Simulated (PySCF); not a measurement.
**Heavy-atom effects in SMILES [PbH4], H4Pb**

Atoms are numbered as in `[PbH4:1]`. Each H is labelled by its parent atom.

Level of theory for the GIAO shieldings: PBE0/pcJ-1 (dyall-v2z on Pb), gas phase, finite nuclei, PBE0-D3(BJ)/def2-SVP geometry (PySCF 2.14 with density-fitted X2C routines).

Equivalent atoms are averaged.

Isotropic shieldings, Schrödinger Hamiltonian:
```tsv
atoms	σ (ppm)
Pb1	6579
H(Pb1)	27.94
```

Problem. How do these values change with scalar relativity and with spin–orbit coupling?

Solution. 
```json
{"atoms": "Pb1", "place against the nearest atom past Zn": "itself", "scalar change": "+49", "spin change": "+5488", "σ, full (ppm)": "12116"}
{"atoms": "H(Pb1)", "place against the nearest atom past Zn": "bonded", "scalar change": "-1.39", "spin change": "-0.66", "σ, full (ppm)": "25.89"}
```

Scalar change: spin-free X2C less non-relativistic. Spin change: spin–orbit X2C less spin-free X2C; at a heavy nucleus it also holds the spin-dependent field terms, which shield all compounds of the element alike (a few ppm at F already). At H(Pb1) (bonded): deshielded by 0.66 ppm, so its chemical shift rises against a spin-free estimate.

Problem. How much does spin–orbit coupling lower the total energy, and what happens to the HOMO–LUMO gap?

Solution. With screened-nuclear spin–orbit coupling the energy falls by 674.1 eV, nearly all of it in the cores of the heavy atoms; the gap goes from 8.49 to 8.23 eV.

Run times: 3 timed runs behind this (PBE0/pcJ-1 Pb:dyall-v2z NMR shielding; inputs of 5 atoms) needed 18 to 65 s of wall time each, on one thread of Intel Xeon 6975P-C. The hosts were shared with other jobs, which can slow a run.
